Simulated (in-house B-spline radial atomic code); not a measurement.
Response and correlation of the oganesson ion Og⁵⁶⁺

Closed shell [Kr] 4d10 4f14 5s2. Computed with an all-electron radial atomic-structure program (B-spline basis): Dirac-Hartree-Fock, relativistic RPA (time-dependent Dirac-Hartree-Fock) for the response and second-order many-body perturbation theory for correlation, no-pair Dirac-Coulomb Hamiltonian, finite nucleus.

The configuration is carried over from the isoelectronic series.

Command:
```bash
python run_mb.py task.json out
```
Settings (nuclear radius in fm, box in bohr, cutoff in hartree):
```
basis_form          2
Z                   118
core_configuration  [Kr] 4d10 4f14 5s2
rms_radius          6.13519
mass_number         295
speed_of_light      137.036
box_radius          1.772
lmax                7
intervals           54
virtual_cutoff      348100.0
```

Run time, properties included: 15 s on 1 thread of Arm Neoverse V1, with other jobs on the host.

```tsv
multipole (bohr³, bohr⁵, bohr⁷)	uncoupled	coupled RPA
dipole	0.021762	?
quadrupole	0.001313	0.0013445
octupole	0.00017312	0.00017922
```

**Question.** What is the coupled dipole polarisability?

**Answer.** 0.021969 atomic units, +1 % against the uncoupled value.

**Question.** Which subshells carry the dipole polarisability?

**Answer.** 5s1/2 79.4 %, 4f7/2 8.5 %, 4f5/2 6.1 %.

**Question.** What does the dipole shielding factor come to?

**Answer.** The dipole shielding factor is 0.509, against the exact N/Z = 62/118 = 0.525 of the non-relativistic theorem.

Dipole polarisability at imaginary frequency:

```json
{"u (Eh)": "0", "α(iu) (bohr³)": "0.02197"}
{"u (Eh)": "8.61", "α(iu) (bohr³)": "0.01265"}
{"u (Eh)": "21.5", "α(iu) (bohr³)": "0.008276"}
{"u (Eh)": "43", "α(iu) (bohr³)": "0.005285"}
{"u (Eh)": "64.6", "α(iu) (bohr³)": "0.003723"}
{"u (Eh)": "86.1", "α(iu) (bohr³)": "0.002746"}
{"u (Eh)": "129", "α(iu) (bohr³)": "0.001644"}
{"u (Eh)": "172", "α(iu) (bohr³)": "0.001083"}
{"u (Eh)": "215", "α(iu) (bohr³)": "0.0007652"}
{"u (Eh)": "301", "α(iu) (bohr³)": "0.0004399"}
{"u (Eh)": "430", "α(iu) (bohr³)": "0.0002373"}
{"u (Eh)": "646", "α(iu) (bohr³)": "0.0001138"}
{"u (Eh)": "861", "α(iu) (bohr³)": "6.669e-05"}
{"u (Eh)": "1290", "α(iu) (bohr³)": "3.088e-05"}
{"u (Eh)": "2150", "α(iu) (bohr³)": "1.144e-05"}
{"u (Eh)": "4300", "α(iu) (bohr³)": "2.911e-06"}
```

**Question.** What dispersion coefficients follow for two such ions (the dispersion part alone)?

**Answer.** C6 = (3/π)∫α(iu)²du = 0.005603 hartree·bohr⁶ and C8 = 0.002687 hartree·bohr⁸.

Lowest J = 1 odd-parity excitations:

```csv
energy (eV),oscillator strength,leading channel,weight
119.35,0.201,5s1/2 → p1/2,0.999
530.78,2.17,5s1/2 → p3/2,0.998
1199.5,0.199,4f5/2 → d3/2,0.919
1216.4,0.576,4f7/2 → d5/2,0.927
1249.8,0.238,5s1/2 → p1/2,0.998
1263.3,0.0367,4f5/2 → d5/2,0.992
1307.1,0.527,4d3/2 → p1/2,0.988
1448.9,0.0024,5s1/2 → p3/2,0.999
```

Second-order correlation energy by the highest angular momentum of the excited pair (hartree): s -0.07135, p -0.4328, d -0.7487, f -1.21, g -1.33, h -0.4626, i -0.2146, k -0.1075.

**Question.** What is the second-order correlation energy at the partial-wave limit?

**Answer.** The listed waves sum to -4.5778 hartree; extrapolating the increments as (l + 1/2)⁻⁴ gives -4.7976 hartree, -2.11 eV per electron.
